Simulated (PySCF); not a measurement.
The aim was a calculation of cyclohexane (C$_{6}$H$_{12}$), singlet, geometry from GFN2-xTB with CASSCF(10,9)/STO-3G (PySCF).

PySCF was given this input:
```python
from pyscf import gto, scf, mcscf
import numpy

mol = gto.Mole()
mol.atom = '''
    C    -0.653427    1.127850   -0.673853
    C     0.760400    1.249836   -0.113106
    C     1.458033   -0.107139   -0.125512
    C     0.653427   -1.127850    0.673853
    C    -0.760400   -1.249836    0.113106
    C    -1.458033    0.107139    0.125512
    H    -0.601835    0.809665   -1.717932
    H    -1.150953    2.099829   -0.644735
    H     1.334015    1.969082   -0.701980
    H     0.711213    1.621462    0.913286
    H     1.557082   -0.453082   -1.157267
    H     2.462367   -0.013596    0.293635
    H     1.150953   -2.099829    0.644735
    H     0.601835   -0.809665    1.717932
    H    -1.334015   -1.969082    0.701980
    H    -0.711213   -1.621462   -0.913286
    H    -1.557082    0.453082    1.157267
    H    -2.462367    0.013596   -0.293635
'''
mol.basis = 'sto-3g'
mol.charge = 0
mol.spin = 0
mol.verbose = 4
mol.build()

mf = scf.RHF(mol)
mf.kernel()
mc = mcscf.CASSCF(mf, 9, 10)
mc.fix_spin_(ss=0.0)
mc.max_cycle_macro = 1
mc.kernel()
occ = numpy.linalg.eigvalsh(mc.fcisolver.make_rdm1(mc.ci, mc.ncas, mc.nelecas))[::-1]
ss = mc.fcisolver.spin_square(mc.ci, mc.ncas, mc.nelecas)[0]
print('natural occupations', occ.round(4), ' <S^2>', round(ss, 4))
```

The log (banner, timings and long lists left out):

```
max_cycle_micro = 4
conv_tol = 1e-07
conv_tol_grad = None
orbital rotation max_stepsize = 0.02
orbital rotation threshold for CI restart = 0.01
augmented hessian ah_max_cycle = 30
augmented hessian ah_conv_tol = 1e-12
augmented hessian ah_linear dependence = 1e-14
augmented hessian ah_level shift = 1e-08
augmented hessian ah_start_tol = 2.5
augmented hessian ah_start_cycle = 3
augmented hessian ah_grad_trust_region = 3
kf_trust_region = 3
kf_interval = 4
ci_response_space = 4
ci_grad_trust_region = 3
with_dep4 0
natorb = False
canonicalization = True
sorting_mo_energy = False
ao2mo_level = 2
internal_rotation = False
******** <class 'pyscf.fci.addons.SpinPenaltyFCISolver'> ********
max. cycles = 50
conv_tol = 1e-08
davidson only = True
linear dependence = 1e-12
level shift = 0.001
max iter space = 12
nroots = 1
pspace_size = 400
spin = None
CASCI E = -231.485536184348  S^2 = 0.0000000
Set conv_tol_grad to 0.000316228
macro iter   1 ( 12 JK    3 micro), CASSCF E = -231.486696458408  dE = -1.16027406e-03  S^2 = 0.0000000
               |grad[o]|=0.00315  |grad[c]|=0.0406  |ddm|=0.0202  |maxRot[o]|=0.133
1-step CASSCF not converged,   1 macro ( 12 JK   3 micro) steps
CASSCF canonicalization
Density matrix diagonal elements [1.99938635e+00 1.99938634e+00 1.99893506e+00 1.99725632e+00
 1.99725633e+00 2.16839849e-03 2.63472440e-03 2.63474605e-03
 3.41745975e-04]
CASSCF energy = -231.486696458408
CASCI E = -231.486696458408  E(CI) = -16.1901513321466  S^2 = 0.0000000
natural occupations [1.9994e+00 1.9994e+00 1.9989e+00 1.9973e+00 1.9973e+00 2.6000e-03
 2.6000e-03 2.2000e-03 3.0000e-04]  <S^2> 0.0
```

What went wrong, and how is it mended?

max_cycle_macro is too small. The run doesn't converge: `1-step CASSCF not converged,   1 macro ( 12 JK   3 micro) steps`. Mend: leave the default.
```diff
 mc.fix_spin_(ss=0.0)
-mc.max_cycle_macro = 1
 mc.kernel()
```
The mended run converges to -231.54733 Eh.
